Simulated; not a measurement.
Born–Oppenheimer molecular dynamics of FGaH₄O₂Se (9 atoms, charge 0, multiplicity 1). It starts at the highest image of a converged band, a first-order saddle point between two minima.

All numbers below come from an electronic-structure code, RHF/def2-SVP.

| Property | Result |
| --- | --- |
| ensemble | NVE (velocity Verlet) |
| time step | 0.5 fs |
| steps asked | 200 |
| starting velocities drawn for | 100 K |
| seed | 10680 |

Frames 2.5 fs apart, positions in Å, forces in eV/Å.

Velocities at 65.0 fs (Å/ps):

```
Ga -1.39 5.09 3.58
F 9.82 -11.41 -6.33
O 3.32 -3.03 2.09
O 0.99 -3.51 -1.75
H 5.09 -24.54 -27.20
Se -2.31 0.14 -1.36
H -2.89 -3.24 1.02
H 18.28 -10.79 -4.67
H 2.62 -5.87 3.93
```

```xyz
9
Properties=species:S:1:pos:R:3:forces:R:3 time_fs=65.0 energy_less_start_eV=-0.481 T=633
Ga -0.377 0.167 -0.172 -0.21 -0.96 -0.64
F 2.011 -1.341 -0.637 3.27 0.98 2.40
O -0.443 0.595 -1.873 -0.10 0.28 -0.33
O -1.350 -1.251 0.214 0.04 0.07 0.53
H 2.786 -1.120 -0.069 -3.42 -0.92 -2.40
Se 0.782 1.192 1.486 0.38 0.62 0.80
H -0.410 1.476 -2.203 0.12 0.07 -0.02
H -1.696 -1.762 -0.493 -0.15 -0.14 -0.29
H 0.082 0.462 2.536 0.06 0.00 -0.05
9
Properties=species:S:1:pos:R:3:forces:R:3 time_fs=67.5 energy_less_start_eV=-0.545 T=699
Ga -0.380 0.179 -0.163 -0.52 -1.32 -0.70
F 2.039 -1.369 -0.650 -3.32 -0.79 -2.26
O -0.435 0.588 -1.868 -0.09 0.39 -0.38
O -1.348 -1.260 0.211 0.02 -0.01 0.10
H 2.734 -1.198 -0.181 3.20 0.83 2.25
Se 0.776 1.192 1.482 0.42 0.64 1.08
H -0.413 1.469 -2.201 0.12 0.00 -0.01
H -1.653 -1.791 -0.511 0.03 0.18 0.11
H 0.092 0.448 2.542 0.13 0.08 -0.18
9
Properties=species:S:1:pos:R:3:forces:R:3 time_fs=70.0 energy_less_start_eV=-0.596 T=752
Ga -0.384 0.190 -0.155 -0.72 -1.67 -0.83
F 2.059 -1.398 -0.669 -0.10 0.01 -0.07
O -0.427 0.583 -1.865 -0.09 0.44 -0.37
O -1.345 -1.268 0.208 0.11 0.12 -0.03
H 2.815 -1.242 -0.200 -0.02 0.04 0.07
Se 0.771 1.193 1.480 0.58 0.80 1.14
H -0.410 1.464 -2.200 0.12 -0.02 -0.02
H -1.610 -1.812 -0.525 0.06 0.26 0.21
H 0.108 0.438 2.539 0.07 0.02 -0.10
9
Properties=species:S:1:pos:R:3:forces:R:3 time_fs=72.5 energy_less_start_eV=-0.363 T=503
Ga -0.389 0.200 -0.148 -0.85 -1.94 -1.00
F 2.078 -1.428 -0.688 3.60 0.68 2.11
O -0.419 0.579 -1.863 -0.11 0.37 -0.27
O -1.342 -1.276 0.205 0.37 0.67 0.42
H 2.919 -1.277 -0.197 -3.73 -0.62 -2.10
Se 0.766 1.195 1.479 0.78 1.02 1.08
H -0.400 1.457 -2.200 0.12 0.06 -0.06
H -1.565 -1.819 -0.529 -0.12 -0.11 -0.27
H 0.129 0.429 2.531 -0.05 -0.12 0.10
9
Properties=species:S:1:pos:R:3:forces:R:3 time_fs=75.0 energy_less_start_eV=-0.449 T=592
Ga -0.394 0.208 -0.141 -0.97 -2.03 -1.13
F 2.106 -1.456 -0.703 -3.39 -0.50 -1.88
O -0.412 0.576 -1.862 -0.11 0.41 -0.20
O -1.337 -1.282 0.203 0.34 0.53 0.08
H 2.849 -1.341 -0.291 3.29 0.54 1.89
Se 0.762 1.197 1.478 0.85 1.09 1.12
H -0.382 1.454 -2.204 0.11 0.00 -0.04
H -1.525 -1.829 -0.545 -0.06 0.10 0.04
H 0.147 0.414 2.527 -0.07 -0.15 0.14
9
Properties=species:S:1:pos:R:3:forces:R:3 time_fs=77.5 energy_less_start_eV=-0.513 T=660
Ga -0.400 0.214 -0.136 -0.96 -2.05 -1.28
F 2.126 -1.484 -0.721 -0.25 -0.01 -0.13
O -0.406 0.575 -1.862 -0.12 0.44 -0.12
O -1.331 -1.285 0.202 0.29 0.37 -0.20
H 2.918 -1.383 -0.307 0.15 0.06 0.14
Se 0.758 1.201 1.479 0.78 0.99 1.34
H -0.358 1.451 -2.210 0.11 -0.05 -0.01
H -1.488 -1.834 -0.560 -0.02 0.26 0.30
H 0.161 0.391 2.531 0.02 -0.01 -0.04
9
Properties=species:S:1:pos:R:3:forces:R:3 time_fs=80.0 energy_less_start_eV=-0.305 T=439
Ga -0.407 0.219 -0.131 -0.85 -1.97 -1.41
F 2.143 -1.514 -0.741 3.78 0.44 1.92
O -0.400 0.576 -1.863 -0.15 0.32 0.02
O -1.325 -1.288 0.200 0.35 0.71 0.28
H 3.019 -1.417 -0.300 -3.90 -0.39 -1.90
Se 0.755 1.205 1.480 0.70 0.88 1.49
H -0.327 1.445 -2.217 0.11 0.03 -0.03
H -1.454 -1.827 -0.560 -0.15 -0.15 -0.19
H 0.176 0.367 2.532 0.10 0.11 -0.18
9
Properties=species:S:1:pos:R:3:forces:R:3 time_fs=82.5 energy_less_start_eV=-0.426 T=567
Ga -0.415 0.221 -0.128 -0.72 -1.72 -1.47
F 2.171 -1.542 -0.756 -3.42 -0.30 -1.66
O -0.394 0.578 -1.863 -0.15 0.31 0.09
O -1.317 -1.287 0.199 0.24 0.48 0.12
H 2.938 -1.469 -0.381 3.33 0.35 1.68
Se 0.753 1.210 1.482 0.69 0.88 1.38
H -0.290 1.442 -2.225 0.10 0.00 0.01
H -1.429 -1.826 -0.569 -0.14 -0.07 -0.03
H 0.197 0.348 2.524 0.07 0.08 -0.11
9
Properties=species:S:1:pos:R:3:forces:R:3 time_fs=85.0 energy_less_start_eV=-0.512 T=658
Ga -0.424 0.223 -0.126 -0.47 -1.41 -1.50
F 2.190 -1.570 -0.774 -0.34 -0.01 -0.15
O -0.389 0.581 -1.863 -0.17 0.35 0.11
O -1.308 -1.285 0.198 0.05 0.01 -0.25
H 3.000 -1.507 -0.391 0.24 0.05 0.17
Se 0.751 1.215 1.486 0.72 0.97 1.10
H -0.246 1.437 -2.233 0.08 -0.08 0.07
H -1.411 -1.827 -0.578 -0.10 0.19 0.36
H 0.222 0.334 2.510 -0.02 -0.07 0.09
9
Properties=species:S:1:pos:R:3:forces:R:3 time_fs=87.5 energy_less_start_eV=-0.324 T=460
Ga -0.432 0.223 -0.126 -0.17 -1.06 -1.49
F 2.207 -1.599 -0.794 3.87 0.29 1.82
O -0.385 0.585 -1.863 -0.21 0.24 0.18
O -1.298 -1.283 0.197 -0.04 0.11 0.24
H 3.098 -1.538 -0.380 -3.97 -0.24 -1.80
Se 0.749 1.221 1.490 0.65 0.94 0.92
H -0.198 1.429 -2.237 0.09 0.01 0.05
H -1.400 -1.821 -0.570 -0.17 -0.16 -0.10
H 0.245 0.316 2.501 -0.05 -0.12 0.17
9
Properties=species:S:1:pos:R:3:forces:R:3 time_fs=90.0 energy_less_start_eV=-0.458 T=601
Ga -0.441 0.222 -0.126 0.11 -0.65 -1.39
F 2.233 -1.627 -0.809 -3.42 -0.19 -1.56
O -0.381 0.590 -1.862 -0.21 0.22 0.17
O -1.289 -1.280 0.196 -0.20 -0.14 0.31
H 3.011 -1.580 -0.452 3.33 0.23 1.58
Se 0.748 1.228 1.495 0.46 0.69 0.91
H -0.144 1.421 -2.238 0.08 0.00 0.07
H -1.399 -1.823 -0.566 -0.18 -0.18 -0.12
H 0.267 0.292 2.501 0.02 0.02 0.03
9
Properties=species:S:1:pos:R:3:forces:R:3 time_fs=92.5 energy_less_start_eV=-0.543 T=693
Ga -0.450 0.221 -0.128 0.41 -0.29 -1.26
F 2.252 -1.655 -0.828 -0.38 0.00 -0.16
O -0.378 0.596 -1.860 -0.19 0.31 0.09
O -1.281 -1.278 0.197 -0.45 -0.75 -0.10
H 3.067 -1.612 -0.455 0.29 0.05 0.18
Se 0.748 1.235 1.501 0.27 0.43 0.91
H -0.085 1.412 -2.234 0.03 -0.10 0.12
H -1.407 -1.833 -0.566 -0.08 0.18 0.35
H 0.289 0.269 2.502 0.09 0.17 -0.12
```

Of the whole run (100 fs, mean temperature of the second half 661 K): The conserved energy stayed within 0.73 meV per atom of its start (net change -0.71 meV per atom), so the integration is sound. The kinetic energy rose, since the run started high on the potential surface and went downhill. It ends in pieces (FH + GaH3O2Se), so much of that is their flight and rotation, not heat. A run of 0.1 ps of so small a system gives no equilibrium averages. The orbitals stay closed-shell, which can raise the energy where a bond breaks towards radicals; this wasn't checked here.

Time of the run: 7.5 min on 2 threads of Arm Neoverse V2, on a shared host, peak memory 0.33 GiB.
